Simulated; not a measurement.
Reactions of CF$_{3}$NOTi (`O=C=[N][Ti]([F])([F])[F]`).

Calculated with an electronic-structure code (gas phase, PBE0-D4/def2-TZVP geometries, no zero-point term in ΔE). CBS: MP2 limit from def2 TZ/QZ plus the TZ coupled-cluster correction, frozen cores. This one scheme is used for every species. DFT in def2-TZVPP. Elements past krypton have def2 core potentials. For Br, Se, Sn, Ti outer-core shells are correlated without core-valence functions, which leaves a few kJ/mol of doubt a bond. Scalar relativity is left out up to krypton. One conformer a species, not always the lowest.

| reaction | CCSD/CBS(def2) (kcal/mol) | r2SCAN-D4 (kcal/mol) | PBE-D4 (kcal/mol) | CCSD(T)/CBS(def2) (kcal/mol) |
| --- | --- | --- | --- | --- |
| `O=C=[N][Ti]([F])([F])[F]` + `FB[SeH]` → `[F][Ti]([F])([F])[SeH]` + `O=C=NBF` | -3.1 | -5.2 | -4.9 | -3.9 |
| `O=C=[N][Ti]([F])([F])[F]` + H₂Se → `[F][Ti]([F])([F])[SeH]` + `N=C=O` | 7.5 | 5.1 | 4.2 | 6.1 |
| `O=C=[N][Ti]([F])([F])[F]` + `N=C=O` → `O=C=[N][Ti]([F])([F])[N]=C=O` + H–F | 8.9 | 12.8 | 12.3 | 8.2 |
| `O=C=[N][Ti]([F])([F])[F]` + `[NH2][SnH2][F]` → `[NH2][Ti]([F])([F])[F]` + `O=C=[N][SnH2][F]` | 0.3 | 2.4 | 2.9 | 0.9 |
| `O=C=[N][Ti]([F])([F])[F]` + `[Br][SnH3]` → `[F][Ti]([F])([F])[Br]` + `O=C=[N][SnH3]` | 9.3 | 8.0 | 8.4 | 8.2 |

Largest T1 diagnostic: 0.024, for `[NH2][Ti]([F])([F])[F]`.

Wall times of runs on species here: PBE0-D4/def2-TZVP vibrational analysis (13 runs), 1.2 s to 2.8 min each. They ran on 2 to 4 threads of various AMD EPYC and Arm Neoverse processors (where recorded), plus one NVIDIA H100 GPU for one of the runs. Some shared hosts and GPUs; development build.
